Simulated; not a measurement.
`FC[CH](Cl)[GeH3]`. Total charge 0; spin multiplicity 1. Correlated methods include outer-core shells of Ge, which these sets cover unevenly. Scalar relativity is left out up to krypton.

```xyz
11

F     1.0427   -1.1611    2.0852
C     0.9375   -0.6908    0.7930
C    -0.3976   -0.0493    0.5539
Cl   -1.7162   -1.2517    0.6655
Ge   -0.5063    0.8235   -1.2194
H     1.0990   -1.5325    0.1136
H     1.7294    0.0531    0.6457
H    -0.5923    0.6922    1.3306
H     0.5805    1.9099   -1.3139
H    -0.2793   -0.2417   -2.2997
H    -1.8974    1.4485   -1.3544
```

(1) Give the diagnostics of a CCSD(T)/def2-TZVPP run (frozen core). (Best estimate.)

Answers

(1) Computed: T1 = 0.0110, largest single amplitude 0.011, largest double 0.020, (T) share of the correlation energy 3.6 %, 9 CCSD cycles. The RHF solution is stable towards an unrestricted one. T1 lies under the customary mark of 0.02 for closed shells.
